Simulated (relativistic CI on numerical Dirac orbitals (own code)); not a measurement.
Calculated at this level of theory: Dirac-Coulomb-Breit CI, separate exchange-only KLI orbitals for each configuration, model QED (radiative potential, 1s self-energy scaled to tabulated hydrogen-like ionisation energies up to Z = 110 and extrapolated), unscaled Slater integrals (own radial code, finite nucleus).

The strongest absorption lines from the ground level of an ion, among the configurations computed and to levels below about 8150 eV (vacuum wavelength in Å, gf): 1.5237 (1.1), 2.0207 (0.35), 2.0306 (1.4), 2.9889 (1.6), 3.0052 (1.4), 3.0112 (2.1), 11.023 (1.1), 11.099 (0.54).

(1) Which ion is it?
A. Fm LXXXIV
B. Lv CII
C. Lv C
D. Lv XCVIII

Answers

(1) C. Lv C has 17 electrons and the ground level 3s2 3p5 2P°_3/2; the strongest line goes to 3s2 3p4 3d 2D_5/2. The pattern of lines fixes the number of electrons, and along that sequence the line energies rise steadily with the charge (about as its square where n changes within one kind of shell, about linearly where n is kept but much faster in heavy ions where fine structure, which grows about as Z⁴, sets the gap, and irregularly where shells cross), which fixes Z. Configurations outside the model, such as inner-shell arrays, can give stronger lines. At this charge energies of transitions that change n are usually good to better than 1 %, and those within a shell (Δn = 0) to a few per cent.

LS names give the leading component of a level, which can be under half, so a name can repeat, a term be missing and a line seem to break the LS rules.

Time and hardware: the run behind this took 1.2 s on one thread of Arm Neoverse V2. The host was shared with other jobs, which can slow a run.
